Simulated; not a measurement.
Program: an electronic-structure code.

Input:

```yaml
accuracy: low
crystal:
  lattice:
    - [6.738664, 0.0, 0.0]
    - [0.0, 6.738664, 0.0]
    - [0.0, 0.0, 6.738664]
  atoms:
    - { symbol: O, position: [0.47528623, 0.51916485, 0.9403719] }
    - { symbol: H, position: [0.33002805, 0.50593559, 0.91679289] }
    - { symbol: H, position: [0.54443019, 0.3916033, 0.89498584] }
    - { symbol: O, position: [0.30578026, 0.63879639, 0.35668229] }
    - { symbol: H, position: [0.27841292, 0.75619043, 0.43258389] }
    - { symbol: H, position: [0.24312268, 0.52582734, 0.41623972] }
    - { symbol: O, position: [0.65433803, 0.20251726, 0.76960362] }
    - { symbol: H, position: [0.75996771, 0.15417079, 0.85431254] }
    - { symbol: H, position: [0.73683598, 0.24182436, 0.6560286] }
    - { symbol: O, position: [0.65889147, 0.39404184, 0.34507216] }
    - { symbol: H, position: [0.7968986, 0.41277366, 0.38371093] }
    - { symbol: H, position: [0.62483542, 0.25737828, 0.32314063] }
    - { symbol: O, position: [0.10772312, 0.60496, 0.83571223] }
    - { symbol: H, position: [0.15873878, 0.71846606, 0.77996183] }
    - { symbol: H, position: [0.07530833, 0.51770723, 0.71775609] }
    - { symbol: O, position: [0.2263758, -0.04811215, 0.72526164] }
    - { symbol: H, position: [0.18329518, 0.06328266, 0.64113844] }
    - { symbol: H, position: [0.36876753, -0.02513549, 0.75513916] }
    - { symbol: O, position: [0.84625559, 0.71485524, 0.10987313] }
    - { symbol: H, position: [0.89884919, 0.850581, 0.08709869] }
    - { symbol: H, position: [0.90900442, 0.64839228, 0.00197388] }
    - { symbol: O, position: [0.96378166, 0.08331493, 0.02080462] }
    - { symbol: H, position: [0.99969094, 0.18325876, 0.12276062] }
    - { symbol: H, position: [1.08271609, 0.04099441, -0.05645216] }
    - { symbol: Mg, position: [0.56321647, 0.65468215, 0.18521899] }
    - { symbol: Cl, position: [0.05892415, 0.28104721, 0.49521435] }
    - { symbol: Cl, position: [0.47257375, -0.00896565, 0.17803161] }
basis:
  ecutwfc: 420.0
kpoints:
  mp_grid: { grid: [1, 1, 1] }
hamiltonian:
  xc: pbe
  dispersion: d3bj
scf:
  occupations: { method: fermi_dirac, width: 0.02 }
  lower_state_search: "off"
  max_iter: 81
md:
  timestep: 0.5
  n_steps: 25
  ensemble: nvt_langevin
  temperature: 30000.0
  initial_velocities: maxwell_boltzmann
  seed: 42870
  friction: 0.01
```

Command:

```bash
$ dft run input.yaml --threads 1 --pin off --max-ram 3072MiB --backend cpu --events-out ev --progress --plain --runs-dir out
```

Q: Is this a sound run?

A: The starting temperature is far beyond what bonds survive. The program accepted the input, but its numbers aren't properties of this system. All steps were run.

```
md step     0: t =     0.00 fs  T = 28888.9 K  F+E_penalty+E_count = -8887.12879672 eV  E_kin = 100.822799 eV  (8 SCF iters)
[... lines left out ...]
```

Time and hardware: the PBE-D3(BJ) dynamics run behind this (27 atoms in its input) took 72 s on one thread of AMD EPYC 7B13 (Zen 3), with a peak memory of 0.47 GiB. The host was shared with other jobs. The program was a development build.
